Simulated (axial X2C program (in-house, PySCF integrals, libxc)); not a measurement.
## Levels of FlC⁺ by electron attachment to FlC²⁺ (EOM-EA-CCSD)

Calculated with an axial X2C code built on PySCF integrals: two-component X2C with atomic mean-field Coulomb and Gaunt terms, Gaussian nuclei, basis Fl dyall-acv3z, C dyall-av3z with contracted cores.

R = 2.190 Å (0.960 times 2.281 Å, the PBE0 minimum at charge 1 for the lowest determinant).

Levels of FlC⁺ obtained by attaching an electron to FlC²⁺:

```tsv
Ω	binding energy (eV)	above lowest (cm⁻¹)	attached spinor	one-particle weight
3/2	15.625	0	85% C pπ, 7% Fl pπ	0.86
1/2	15.404	1782	53% C pπ, 27% C pσ, 9% Fl pσ	0.86
1/2	13.601	16328	59% Fl pπ, 15% C pσ, 7% C dπ	0.93
3/2	10.345	42588	74% Fl pπ, 12% C dπ, 9% C pπ	0.71
```

This point took 55 s on 1 thread of Arm Neoverse N1, on a shared host.

Reference electrons by ω block (each with its −ω partner): 1/2: 32, 3/2: 17, 5/2: 8, 7/2: 2. 16 electrons of FlC²⁺ correlated (inner shells frozen), 92 natural virtual spinors (a truncated set); levels can be off by some tenths of an eV. Roots sought by Ω: (1/2: 5, 3/2: 4, 5/2: 2, 7/2: 1); rows need 60 % one-particle weight and stop where some Ω has no more roots. Missing are any skipped roots, higher Ω and states of a further excitation; these come out far too high here and may in truth be low or lowest. T1 of the reference 0.030 (Lee–Taylor). The reference was not checked to be the lowest state of its species. Number of frozen shells: Fl 6 s, 5 p, 3 d, 2 f; C 1 s. Large amplitudes in the reference (orbital relaxation or multireference character) lower the reliability.
